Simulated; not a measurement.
Reactions of CH₅ClFNSi (`N[SiH](F)CCl`).

Isolated molecules relaxed with PBE0-D4/def2-TZVP; ΔE leaves out vibrations. CBS: MP2 limit from def2 TZ/QZ plus the TZ coupled-cluster correction, frozen cores. This one scheme is used for every species. DFT in def2-TZVPP. B3LYP here is the variant with VWN-RPA as its local correlation; programs differ in this. def2 core potentials past Kr. For Ge, Sn outer-core shells are correlated without core-valence functions, which leaves a few kJ/mol of doubt a bond. Scalar relativity is left out up to krypton. One conformer a species, not always the lowest.

```tsv
reaction	B2PLYP (eV)	PBE-D4 (eV)	HF/CBS(def2) (eV)	B3LYP-D4 (eV)	CCSD(T)/CBS(def2) (eV)
`N[SiH](F)CCl` + `OCF` → `N[SiH](F)OCF` + `CCl`	-1.22	-1.04	-1.39	-1.19	-1.18
`N[SiH](F)CCl` + NH₃ → `NC[SiH](N)F` + HCl	0.16	0.15	0.15	0.15	0.17
`N[SiH](F)CCl` + `CBOC=O` → `CBO[SiH](N)F` + `O=CCCl`	-0.99	-0.83	-1.13	-0.96	-1.02
`N[SiH](F)CCl` + `C[O][SnH3]` → `N[SiH](F)[O][SnH3]` + `CCCl`	-2.18	-2.01	-2.32	-2.13	-2.22
`N[SiH](F)CCl` + `[F][GeH]([Cl])[GeH3]` → `N[SiH](Cl)CCl` + `[F][GeH]([F])[GeH3]`	0.55	0.47	0.62	0.53	0.55
`N[SiH](F)CCl` + H–F → `N[SiH](F)CF` + HCl	0.34	0.36	0.25	0.33	0.46
`N[SiH](F)CCl` + `N[SiH](S)Cl` → `N[Si@H](F)S[Si@@H](N)Cl` + `CCl`	-0.71	-0.77	-0.71	-0.77	-0.75
`N[SiH](F)CCl` + `N[Si](N)(F)CF` → `FC[SiH](F)CCl` + `N[Si](N)(N)F`	0.09	0.08	0.09	0.08	0.08
`N[SiH](F)CCl` + `OC(O)(O)O` → `N[SiH](O)CCl` + `OC(O)(O)F`	0.47	0.42	0.49	0.45	0.48
`N[SiH](F)CCl` + `O[SiH2][SiH3]` → `O[SiH2][SiH2]CCl` + `N[SiH2]F`	0.09	0.09	0.10	0.09	0.07
```

Largest T1 diagnostic: 0.015, for `CBOC=O`.

Wall-clock times of runs on species here (2 to 13 atoms): PBE-D4/def2-TZVPP single point (29 runs), 0.2 to 11 s each on 2 to 4 threads, plus one NVIDIA H100 GPU for 2 of the runs; PBE0-D4/def2-TZVP vibrational analysis (23 runs), 1.2 s to 5.9 min each on 2 to 4 threads, plus one NVIDIA H100 GPU for one of the runs. They ran on various AMD EPYC, Arm Neoverse and Intel Xeon processors (where recorded). Some hosts and some GPUs were shared, so the times are rough. The program was a development build.
